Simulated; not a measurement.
Gas-phase electronic energies from the program, PBE0-D4/def2-TZVP geometries. CBS: MP2 limit from def2 TZ/QZ plus the TZ coupled-cluster correction, frozen cores. This one scheme is used for every species. DFT in def2-TZVPP. B3LYP here is the variant with VWN-RPA as its local correlation; programs differ in this. For Ge outer-core shells are correlated without core-valence functions, which leaves a few kJ/mol of doubt a bond. Scalar relativity is left out up to krypton. Each species was taken in one conformer, which may not be the lowest.

Consider the cleavage of the Ge–B bond: `C[BH][GeH2][CH3]` + `OC=S` → `[CH3][GeH2][O]C=S` + `BC`.

`C[BH][GeH2][CH3]`:

Z-matrix (Å, degrees):
```
C
B 1 1.550
H 1 1.091 2 116.2
H 1 1.105 2 103.6 3 -116.4
H 1 1.093 2 114.1 3 130.0
Ge 2 2.068 1 123.9 3 21.2
H 2 1.202 1 118.5 3 -163.7
C 6 1.963 2 113.4 1 -146.6
H 6 1.547 2 112.5 1 -22.4
H 6 1.550 2 107.7 1 94.2
H 8 1.091 6 110.0 2 -56.0
H 8 1.091 6 110.5 2 63.8
H 8 1.090 6 110.5 2 -176.1
```

`OC=S`:

```xyz
5

O     0.415   -0.885    0.243
C     0.008    0.337   -0.097
S     1.004    1.540   -0.469
H    -0.347   -1.448    0.425
H    -1.080    0.456   -0.102
```

`[CH3][GeH2][O]C=S`:

Cartesian coordinates in Å:
```
C -0.820 -1.643 0.525
Ge -0.361 -0.232 -0.712
O 0.055 1.197 0.346
C 1.148 1.912 0.195
S 1.542 3.189 1.101
H 0.045 -1.899 1.137
H -1.630 -1.310 1.175
H -1.146 -2.530 -0.019
H -1.536 0.245 -1.576
H 0.896 -0.504 -1.556
H 1.807 1.574 -0.616
```

`BC`:

Cartesian coordinates in Å:
```
B 0.397 0.356 -0.699
C -0.364 -0.223 0.519
H 0.297 -0.146 -1.783
H 1.154 1.277 -0.571
H -1.282 -0.762 0.280
H 0.334 -0.981 0.918
H -0.536 0.479 1.336
```

```tsv
level	ΔE (kJ/mol)	difference from CCSD(T)/CBS
PBE-D4	-36.9	11.2
r2SCAN-D4	-47.5	0.6
PBE0-D4	-40.4	7.7
B3LYP-D4	-53.2	-5.1
ωB97X-V	-52.6	-4.5
ωB97M-V	-50.6	-2.5
B2PLYP	-56.5	-8.4
PBE	-36.4	11.7
r2SCAN	-47.3	0.8
PBE0	-39.9	8.2
B3LYP	-52.4	-4.3
HF/def2-TZVPP	-72.0	-23.9
MP2/def2-TZVPP	-56.6	-8.5
SCS-MP2/def2-TZVPP	-60.5	-12.4
CCSD/def2-TZVPP	-51.6	-3.5
CCSD(T)/def2-TZVPP	-51.0	-2.9
HF/def2-QZVPP	-73.9	-25.8
MP2/def2-QZVPP	-55.6	-7.5
SCS-MP2/def2-QZVPP	-59.9	-11.8
HF/CBS(def2)	-74.1	-26.0
MP2/CBS(def2)	-53.7	-5.6
CCSD/CBS(def2)	-48.7	-0.6
CCSD(T)/CBS	-48.1	0
```

Largest T1 diagnostic among the species: 0.018.

From PBE to PBE0 (25 % exact exchange), in def2-TZVPP and without D4, ΔE moves by −3.5 kJ/mol. In def2-TZVPP, CCSD(T) changes the Hartree–Fock value by +21.0 kJ/mol (the triples alone add +0.6 kJ/mol) and MP2 changes it by +15.3 kJ/mol.

CCSD(T)/CBS has its own doubt, a few kJ/mol and more with outer-core shells, so smaller differences from it don't rank the levels.

Wall-clock times of runs on species here (5 to 13 atoms): PBE-D4/def2-TZVPP single point (4 runs), 1.3 to 2.9 s each on 2 to 4 threads; B97M-V/def2-TZVPP single point (2 runs), 3.1 to 3.3 s each on 2 threads; B3LYP-D4/def2-TZVPP single point (4 runs), 1.9 to 6 s each on 2 to 4 threads; CCSD(T)/def2-QZVPP single point (2 runs), 6.5 to 38 s each on 2 threads, plus one NVIDIA H100 GPU for one of the runs; MP2/def2-QZVPP single point (2 runs), 26 to 35 s each on 4 threads; CCSD(T)/def2-TZVPP single point (4 runs), 5 s to 4.6 min each on 2 to 4 threads. They ran on various Arm Neoverse and Intel Xeon processors (where recorded). Some hosts and some GPUs were shared, and the program was a development build.
